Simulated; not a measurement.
Gas-phase electronic energies from the program, PBE0-D4/def2-TZVP geometries. CBS: MP2 limit from def2 TZ/QZ plus the TZ coupled-cluster correction, frozen cores. This one scheme is used for every species. Functionals use def2-TZVPP. B3LYP here is the variant with VWN-RPA as its local correlation; programs differ in this. Each species was taken in one conformer, which may not be the lowest.

Reaction (hydrogenolysis of the Si–N bond): `CS[SiH](N)[SiH3]` + H₂ → `CS[SiH2][SiH3]` + NH₃

CCSD(T)/CBS gives +0.34 eV.

Question: Another level gave +0.35 eV. Which?
A. PBE0-D4/def2-TZVPP
B. PBE/def2-TZVPP
C. HF/def2-TZVPP
D. B3LYP-D4/def2-TZVPP

Answer: D. B3LYP-D4 0.35, PBE0-D4 0.31, PBE 0.24, HF/def2-TZVPP 0.14 eV.

Largest T1 diagnostic among the species: 0.012.

In def2-TZVPP, CCSD(T) changes the Hartree–Fock value by +0.16 eV (the triples alone add +0.04 eV) and MP2 changes it by +0.24 eV. The D4 term adds +0.13 eV with B3LYP and +0.08 eV with PBE0; it sums over pairs of atoms, weighted by their polarisabilities, and B3LYP, whose exchange is more repulsive, gets the larger term.

CCSD(T)/CBS has its own doubt, a few kJ/mol and more with outer-core shells, so smaller differences from it don't rank the levels.

Wall times of runs on species here: PBE0-D4/def2-TZVP relaxation (4 runs), 0.15 to 25 s each. They ran on 2 to 4 threads of AMD EPYC 7R13 or Arm Neoverse V1 (where recorded), plus one NVIDIA H100 GPU for one of the runs. Some shared hosts and GPUs; development build.
